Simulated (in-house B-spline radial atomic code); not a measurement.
Configurations of Po²⁺, with energies counted from [Xe] 4f14 5d10 6s2 (6p1/2)2. Method: Dirac-Hartree-Fock, average of each configuration as written, Fermi nucleus of rms radius 5.5628 fm. Calculated with a radial B-spline atomic code at the basis-set limit. Energies include first-order Breit, QED and recoil terms.

Occupations are held fixed; configurations that lie above the ionisation limit could autoionise.

```csv
configuration,E - E(ref) (eV),highest orbital,its <r> (bohr)
[Xe] 4f14 5d10 6s1 (6p1/2)2 (6p3/2)1,13.358,6p3/2,2.581
[Xe] 4f14 5d10 (5f7/2)1 6s2 (6p3/2)1,21.608,5f7/2,4.899
[Xe] 4f14 5d10 6s2 (6p1/2)1 (9d3/2)1,23.226,9d3/2,18.17
[Kr] (4d3/2)3 (4d5/2)6 4f14 5s2 5p6 5d10 6s2 (6p3/2)2 (6f7/2)1,527.49,6f7/2,8.239
[Kr] (4d3/2)3 (4d5/2)6 4f14 5s2 5p6 5d10 6s2 (6p3/2)2 (7g9/2)1,530.69,7g9/2,21.05
```

Problem. Order these further configurations by energy, lowest first.
A. [Xe] (4f5/2)6 (4f7/2)7 5d10 6s2 (6p3/2)2 10s1
B. [Xe] 4f14 5d10 6s2 (6p3/2)1 (8d5/2)1
C. [Xe] 4f14 5d10 6s1 (6p3/2)2 (9p1/2)1
D. [Xe] 4f14 5d10 6s2 (6p1/2)1 (6p3/2)1
E. [Xe] 4f14 (5d3/2)4 (5d5/2)5 6s2 (6p3/2)2 (9d3/2)1

Solution. D (2.5433 eV), B (25.382 eV), C (39.466 eV), E (60.3 eV), A (207.87 eV).

Problem. How far above the reference does [Xe] 4f14 (5d3/2)4 (5d5/2)5 6s2 (6p1/2)2 (9p1/2)1 lie?

Solution. 51.741 eV; its least bound orbital is 9p1/2 with <r> = 13.95 bohr.

Time and hardware: 12 timed runs behind this needed 1.6 to 4 s of wall time each (median 1.9 s), on one thread (processor not recorded).
